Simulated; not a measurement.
Reactions of `C=CCOC(C)=O`.

Computed with an electronic-structure code on PBE0-D4/def2-TZVP structures; ΔE is electronic, products minus reactants. CCSD(T)/CBS is the MP2 limit (def2-TZVPP, def2-QZVPP) plus CCSD(T) − MP2 in def2-TZVPP, frozen cores. This one scheme is used for every species. Functionals use def2-TZVPP. B3LYP here is the variant with VWN-RPA as its local correlation; programs differ in this. def2 core potentials past Kr. For I, In outer-core shells are correlated without core-valence functions, which leaves a few kJ/mol of doubt a bond. Each species was taken in one conformer, which may not be the lowest.

| reaction | PBE-D4 (kcal/mol) | HF/CBS(def2) (kcal/mol) | B3LYP-D4 (kcal/mol) | B2PLYP (kcal/mol) | CCSD(T)/CBS(def2) (kcal/mol) |
| --- | --- | --- | --- | --- | --- |
| `C=CCOC(C)=O` + `CCC(C(C)=O)C(C)=O` → `CC(=O)C(C(C)=O)C(C)C` + `C=CCOC=O` | 6.1 | 8.5 | 6.4 | 6.5 | 5.5 |
| `C=CCOC(C)=O` + CH₃NH₂ → `CNC(C)=O` + `C=CCO` | -3.7 | -1.2 | -2.8 | -2.5 | -2.0 |
| `C=CCOC(C)=O` + HI → `C=CCI` + `CC(=O)O` | -10.0 | -6.9 | -8.9 | -9.3 | -10.0 |
| `C=CCOC(C)=O` + `F[Si](F)(F)S` → `C=CS[Si](F)(F)F` + `COC(C)=O` | 2.9 | 5.6 | 3.2 | 4.3 | 4.3 |
| `C=CCOC(C)=O` + `[OH][InH2]` → `C=C[O][InH2]` + `COC(C)=O` | 3.7 | 3.6 | 3.7 | 4.7 | 6.4 |
| `C=CCOC(C)=O` + `BBC` → `CBBC` + `C=CCOC=O` | -4.7 | -2.2 | -3.7 | -4.1 | -3.6 |
| `C=CCOC(C)=O` + `OB(O)O` → `C=CCOB(O)O` + `CC(=O)O` | 2.5 | 1.7 | 2.5 | 2.5 | 3.0 |

Largest T1 diagnostic: 0.017, for `[OH][InH2]`.

Wall times of runs on species here (2 to 24 atoms): PBE0-D4/def2-TZVPP single point (19 runs), 0.35 to 16 s each on 2 to 5 threads, plus one NVIDIA H100 GPU for 5 of the runs; PBE0-D4/def2-TZVP vibrational analysis (11 runs), 3.6 s to 2.8 min each on 2 to 4 threads, plus one NVIDIA H100 GPU for one of the runs. They ran on AMD EPYC 7R13 or Arm Neoverse V1 (where recorded). Some hosts and some GPUs were shared, so the times are rough. The program was a development build.
